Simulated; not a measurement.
Lu III, 69 electrons, occupied as [Xe] 4f14 6s1.

All-electron calculation, Dirac Kohn-Sham, LDA (Slater exchange, Perdew-Wang correlation), spin-unpolarised, spherical densities, finite nucleus; Fermi nuclear charge, rms radius 5.37 fm. Program: a radial shooting solver on a logarithmic mesh with Libxc functionals.

Energy parts (eV):
total: -396459.56
kinetic: 441671.99
electron-nucleus: -984825.66
Hartree: 154659.12
exchange-correlation: -7965.02

Orbitals (lengths in bohr, moments of r in powers of bohr; r(max) is where P^2 peaks):
1s1/2: occ. 2; eigenvalue (eV) -63106.18; <1/r> 82.11; r(max) 0.01214; small-component weight 7.10e-02
2s1/2: occ. 2; eigenvalue (eV) -10751.82; <1/r> 19.87; r(max) 0.06955; small-component weight 1.60e-02
2p1/2: occ. 2; eigenvalue (eV) -10268.53; <1/r> 19.85; r(max) 0.05193; small-component weight 1.61e-02
2p3/2: occ. 4; eigenvalue (eV) -9152.308; <1/r> 16.95; r(max) 0.05846; small-component weight 1.46e-02
3s1/2: occ. 2; eigenvalue (eV) -2449.337; <1/r> 7.283; r(max) 0.1962; small-component weight 5.20e-03
3p1/2: occ. 2; eigenvalue (eV) -2234.597; <1/r> 7.204; r(max) 0.1839; small-component weight 5.15e-03
3p3/2: occ. 4; eigenvalue (eV) -1996.585; <1/r> 6.458; r(max) 0.1975; small-component weight 4.74e-03
3d3/2: occ. 4; eigenvalue (eV) -1629.989; <1/r> 6.351; r(max) 0.1551; small-component weight 4.63e-03
3d5/2: occ. 6; eigenvalue (eV) -1577.972; <1/r> 6.172; r(max) 0.1589; small-component weight 4.52e-03
4s1/2: occ. 2; eigenvalue (eV) -500.8261; <1/r> 3.054; r(max) 0.4467; small-component weight 1.70e-03
4p1/2: occ. 2; eigenvalue (eV) -413.3358; <1/r> 2.946; r(max) 0.4474; small-component weight 1.61e-03
4p3/2: occ. 4; eigenvalue (eV) -358.9714; <1/r> 2.683; r(max) 0.4763; small-component weight 1.45e-03
4d3/2: occ. 4; eigenvalue (eV) -214.6755; <1/r> 2.463; r(max) 0.4757; small-component weight 1.26e-03
4d5/2: occ. 6; eigenvalue (eV) -204.7513; <1/r> 2.399; r(max) 0.4851; small-component weight 1.22e-03
5s1/2: occ. 2; eigenvalue (eV) -78.5134; <1/r> 1.147; r(max) 1.043; small-component weight 3.50e-04
5p1/2: occ. 2; eigenvalue (eV) -54.1022; <1/r> 1.014; r(max) 1.131; small-component weight 2.79e-04
5p3/2: occ. 4; eigenvalue (eV) -47.0262; <1/r> 0.9238; r(max) 1.220; small-component weight 2.39e-04
4f5/2: occ. 6; eigenvalue (eV) -28.0484; <1/r> 1.849; r(max) 0.4651; small-component weight 7.78e-04
4f7/2: occ. 8; eigenvalue (eV) -26.5186; <1/r> 1.817; r(max) 0.4706; small-component weight 7.58e-04
6s1/2: occ. 1; eigenvalue (eV) -17.9111; <1/r> 0.4186; r(max) 2.724; small-component weight 5.69e-05

The highest occupied level is 6s1/2 at -17.911 eV. The electron density at the nucleus is 1.107e+06 e/bohr^3.

Run time: the run behind this needed 0.21 s (wall time) on one thread (processor not recorded).
